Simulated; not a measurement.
A made-up structure of C$_{2}$H$_{4}$BN, singlet:

```
8
angstrom
B -0.0820 1.8820 -1.2138
C 0.2602 0.6328 -0.7544
N 0.6046 -0.4939 -0.3816
C -0.0085 -1.1010 0.7776
H -0.3445 2.9413 -1.6356
H -0.4456 -2.0543 0.4684
H -0.5126 1.7771 -0.1527
H 0.7835 -1.3392 1.4928
```

It is relaxed with PBE-D4/def2-SVP and then PBE0-D4/def2-TZVP. Atoms count as bonded within 1.22 times the sum of their covalent radii (H–H: 0.88 Å). The end point is not checked to be a true minimum.

Q: Does its bonding change? (A judgement: the text doesn't fix the answer.)

A: Computed: No: no bond forms or breaks.

Where it ends: The first stage lowers the energy by 4.28 eV in 13 steps. It ends as C₂H₄BN ([BH2][C][N][CH2]):
B1  (-0.107, 2.088, -0.932)
C2  (-0.006, 0.762, -0.377)
N3  (0.079, -0.337, 0.083)
C4  (0.169, -1.507, 0.574)
H5  (-0.281, 2.207, -2.106)
H6  (0.086, -2.366, -0.080)
H7  (-0.012, 3.025, -0.198)
H8  (0.328, -1.627, 1.638)
(Å)

Labels in which every atom is bracketed show which atoms are joined, not bond orders.

For scale, one of the runs: PBE0-D4/def2-TZVP relaxation, 148 basis functions, launched by `dft run in.yaml --threads 2 --pin off --events-out ev --progress --plain --max-ram 4352MiB`. The run took about 16 s on 2 CPU threads of an Arm Neoverse V1 (shared host).
